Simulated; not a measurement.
Rf III, configuration [Rn] 5f14 7s2.

All-electron calculation, scalar-relativistic Kohn-Sham, LDA (Slater exchange, VWN5 correlation), spin-polarised, spherical densities, finite nucleus; Fermi nuclear charge, rms radius 5.95 fm (estimated from 0.836 A^(1/3) + 0.57 fm). Program: a radial shooting solver on a logarithmic mesh with Libxc functionals.

Energy parts (eV):
part                       energy
total                 -1046059.59
kinetic                1307774.56
electron-nucleus      -2718082.32
Hartree                 379868.83
exchange-correlation    -15620.67

Orbitals (lengths in bohr, moments of r in powers of bohr; r(90%) holds 90 % of the orbital's charge):
| orbital | occ. | eigenvalue (eV) | <1/r> | r(90%) | <r> |
|---|---|---|---|---|---|
| 1s | 2 | -157551.5 | 156.1 | 0.0212 | 0.01125 |
| 2s | 2 | -30976.89 | 36.89 | 0.0742 | 0.04715 |
| 2p | 6 | -24426.19 | 28.35 | 0.0752 | 0.04577 |
| 3s | 2 | -8131.181 | 13.39 | 0.180 | 0.1222 |
| 3p | 6 | -6361.019 | 11.04 | 0.194 | 0.1295 |
| 3d | 10 | -5108.509 | 10.07 | 0.184 | 0.1187 |
| 4s | 2 | -2228.635 | 5.873 | 0.374 | 0.2617 |
| 4p | 6 | -1653.565 | 4.961 | 0.415 | 0.2878 |
| 4d | 10 | -1176.524 | 4.465 | 0.438 | 0.2971 |
| 4f | 14 | -706.3716 | 4.123 | 0.436 | 0.2851 |
| 5s | 2 | -542.7786 | 2.749 | 0.739 | 0.5249 |
| 5p | 6 | -355.2845 | 2.306 | 0.851 | 0.5996 |
| 5d | 10 | -188.3808 | 1.944 | 0.997 | 0.6881 |
| 6s | 2 | -96.4192 | 1.175 | 1.62 | 1.138 |
| 6p | 6 | -52.2778 | 0.8986 | 2.08 | 1.441 |
| 5f | 14 | -36.5392 | 1.411 | 1.47 | 0.9366 |
| 7s | 2 | -20.6638 | 0.4472 | 4.00 | 2.811 |
| 6d | 0 | -18.6251 | 0.5680 | 3.36 | 2.224 |
| 7p | 0 | -12.9168 | 0.3372 | 5.27 | 3.700 |
| 6f | 0 | -4.8439 | 0.2109 | 8.49 | 5.658 |

The highest occupied level is 7s at -20.664 eV. Summed over all electrons, <r^2> = 61.04 bohr^2, which gives a Langevin (diamagnetic) susceptibility term of -48.3 x 10^-6 cm^3/mol. The density falls to 0.001 e/bohr^3 at r = 4.23 bohr. The electron density at the nucleus is 1.942e+07 e/bohr^3 (large components only).

The calculation behind this took 0.42 s (wall time) on one thread (processor not recorded).
